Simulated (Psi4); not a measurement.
Pd, singlet (core potentials on Pd).

The Psi4 input:
```
memory 2 GB

molecule {
0 1
  Pd    0.00000000    0.00000000    0.00000000
}

set basis def2-sv(p)

energy('pbe0')
print_variables()
```

Q: What does this run give for the total energy and number of basis functions?

A: 
| Property | Result |
|---|---|
| total energy | -127.8251 Eh |
| number of basis functions | 24 |
